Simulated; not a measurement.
All-electron atom: Ac LXXVI in [Ne] 3s2 3p2.

All-electron calculation, scalar-relativistic Kohn-Sham, BLYP, spin-polarised, spherical densities, finite nucleus; open shells are filled with parallel spins first (spin-orbit coupling, left out, can overturn this in heavy ions); Fermi nuclear charge, rms radius 5.6697 fm. Program: a radial shooting solver on a logarithmic mesh with Libxc functionals.

Energy parts (eV):
part                       energy
total                  -498208.60
kinetic                 603965.72
electron-nucleus      -1134796.83
Hartree                  38050.03
exchange-correlation     -5427.52

Orbitals (lengths in bohr, moments of r in powers of bohr; r(90%) holds 90 % of the orbital's charge):
orbital  occ.  eigenvalue (eV)      <r^2>  r(90%)      <r>
1s up       1        -113990.9  0.0002870  0.0264  0.01433
1s down     1        -113980.9  0.0002870  0.0264  0.01432
2s up       1        -26445.47   0.004215  0.0928  0.05958
2s down     1        -26437.89   0.004212  0.0927  0.05957
2p up       3        -23325.99   0.003674  0.0894  0.05484
2p down     3        -23315.62   0.003672  0.0894  0.05484
3s up       1        -10698.57    0.02388   0.211   0.1446
3s down     1        -10664.11    0.02391   0.211   0.1447
3p up       2        -9795.545    0.02430   0.215   0.1449
3p down     0        -9761.446    0.02433   0.215   0.1450

The highest occupied level is 3p up at -9795.5 eV. Summed over all electrons, <r^2> = 0.1274 bohr^2, which gives a Langevin (diamagnetic) susceptibility term of -0.101 x 10^-6 cm^3/mol. The spin density at the nucleus is -240.0 e/bohr^3 (1s -298.8, 2s 18.6, 3s 40.1). The electron density at the nucleus is 5.304e+06 e/bohr^3 (large components only). The density falls to 0.001 e/bohr^3 at r = 0.45 bohr. Spin moment in Bohr magnetons: 2.

Cost: the run behind this took 0.1 s (wall time) on one thread (processor not recorded).
